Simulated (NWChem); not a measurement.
Molecule: BNH$_{3}$ClF$_{2}$; SMILES of its parts ClB(F)F.N

```xyz
8

B      0.1881     0.3309    -0.0001
F      0.7197     0.8400     1.1456
F      0.7187     0.8411    -1.1458
Cl     0.0486    -1.5096    -0.0010
N     -1.3818     0.8450     0.0011
H     -1.8545     0.5256    -0.8458
H     -1.4222     1.8662     0.0409
H     -1.8741     0.4599     0.8086
```
Atoms are numbered in this order, from 1.

Level: PBE0/def2-SVP (NWChem), optimised geometry, unscaled harmonic frequencies. 

```tsv
frequency (cm⁻¹)	IR intensity (km/mol)
128	0.0
244	13.0
267	8.2
349	1.8
384	1.0
445	11.1
595	15.9
722	127.0
826	1.0
872	172.2
1120	406.2
1292	296.1
1305	211.9
1599	29.9
1610	20.4
3482	22.0
3611	62.2
3624	79.1
```

```yaml
zero_point_energy: 32.1 kcal/mol
thermal correction to the enthalpy at 298.15 K (with zero-point energy): 36.4 kcal/mol
heat capacity Cv: 19.5 cal/(mol K)
entropy at 298.15 K and 1 atm (symmetry number 1): 76.8 cal/(mol K)
dipole_moment: 6.52 D
```

Rigid rotor and harmonic oscillator.
